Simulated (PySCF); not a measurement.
**Molecular orbitals of AtPb⁺**

PBE0 at R = 2.782 Å; At def2-SVP with ECP60, Pb def2-SVP with ECP60; scalar-relativistic core potentials (PySCF 2.14). State: triplet, unpaired electrons π ↑↑, a mixture of terms (⟨Lz²⟩ = 2.0), a second solution, started from another occupation. Only the outer orbitals are listed, counted within each symmetry, core potentials removing the inner ones.

| spin | orbital | occ. | ε (eV) | on At (%) | main shells (%) |
| --- | --- | --- | --- | --- | --- |
| α | 8σ | 1 | -19.62 | 15 | 84 Pb s, 12 At p |
| α | 5π | 1 | -14.99 | 96 | 96 At p |
| α | 9σ | 1 | -14.01 | 69 | 68 At p, 16 Pb p, 14 Pb s |
| α | 5π | 1 | -13.91 | 96 | 95 At p |
| α | 6π | 1 | -9.87 | 5 | 95 Pb p |
| α | 6π | 0 | -7.95 | 5 | 95 Pb p |
| α | 10σ | 0 | -6.18 | 17 | 85 Pb p, 16 At p |
| α | 11σ | 0 | -1.15 | 20 | 51 Pb s, 26 Pb p, 16 At d |
| β | 7σ | 1 | -27.02 | 90 | 90 At s |
| β | 8σ | 1 | -18.82 | 17 | 82 Pb s, 14 At p |
| β | 9σ | 1 | -13.55 | 67 | 67 At p, 16 Pb p, 16 Pb s |
| β | 5π | 1 | -13.52 | 95 | 95 At p |
| β | 5π | 0 | -11.33 | 95 | 95 At p |
| β | 6π | 0 | -7.58 | 6 | 94 Pb p |
| β | 6π | 0 | -6.80 | 6 | 94 Pb p |

Question: Which are the highest filled and the lowest empty level, where do they sit, and how wide is the gap?

Answer: Highest filled α 6π at -9.87 eV (in %: 95 Pb p); lowest empty β 5π at -11.33 eV (in %: 95 At p); the gap at PBE0 is -1.46 eV.

```json
{"bond order (Mayer)": "0.80", "⟨S²⟩": "2.003", "charge on At (Mulliken, basis-dependent)": "0.44", "charge on At (Löwdin, basis-dependent)": "0.61", "dipole moment (positive dipole points towards Pb; it is taken about the centre of mass and depends on that origin)": "0.28 D"}
```

These are scalar-relativistic numbers at best; spin–orbit coupling would shift them, the dissociation energy most. Counting both spins, an empty level lies below a filled one in this solution, because spin and occupation are held.
